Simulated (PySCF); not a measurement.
## Correlation energy of At⁷⁺ (astatine, charge +7)

Starting occupation: [Xe] 4f14 5d10. All numbers are calculated (PySCF 2.14, X2C-1e with screened-nucleus spin-orbit coupling, Gaussian nucleus, in x2c-TZVPPall-2c with one added diffuse shell each of s, p, d, f type (12s12p10d4f, 126 functions)). Frozen: [Kr] 4d10 4f14; 18 electrons correlated; the 24 highest virtual spinors left out.

MP2 pair energies summed by pair of shells (mhartree):

| pair | energy | share (%) |
| --- | --- | --- |
| 5d3/2-5d5/2 | -121.75 | 31.7 |
| 5d5/2-5d5/2 | -90.20 | 23.5 |
| 5d3/2-5d3/2 | -39.36 | 10.2 |
| 5d5/2-5p3/2 | -28.73 | 7.5 |
| 5d3/2-5p3/2 | -20.44 | 5.3 |
| 5d5/2-5p1/2 | -14.56 | 3.8 |
| 5d5/2-5s1/2 | -12.22 | 3.2 |
| 5p3/2-5p3/2 | -12.14 | 3.2 |
| 5p1/2-5p3/2 | -10.78 | 2.8 |
| 5d3/2-5p1/2 | -9.37 | 2.4 |
| 5d3/2-5s1/2 | -8.13 | 2.1 |
| 5p3/2-5s1/2 | -7.73 | 2.0 |
| 5p1/2-5s1/2 | -3.85 | 1.0 |
| 5p1/2-5p1/2 | -2.95 | 0.8 |
| 5s1/2-5s1/2 | -2.29 | 0.6 |

Total MP2 correlation energy: -384.50 mhartree.

The virtual space was cut to 110 spinors, which keep -383.64 of the -384.50 mhartree of MP2 correlation.

```json
{"level": "CCSD", "correlation energy (mhartree)": "-369.89"}
{"level": "(T)", "correlation energy (mhartree)": "-2.69"}
{"level": "CCSD(T)", "correlation energy (mhartree)": "-372.58"}
```

Diagnostics: T1 = 0.0016, largest double amplitude 0.015.

Question: Is a single reference adequate?

Answer: Yes: T1 lies below 0.03 and no double amplitude reaches 0.07.

This basis was not built for core-valence correlation, so the inner-shell part is incomplete.

Cost: of two timed runs behind this, the shorter took 2.4 s of wall time and the longer 21 min, on 4 threads of Arm Neoverse V1. The hosts were shared, so the times are rough. Work shared with other runs, such as the integrals, isn't counted.
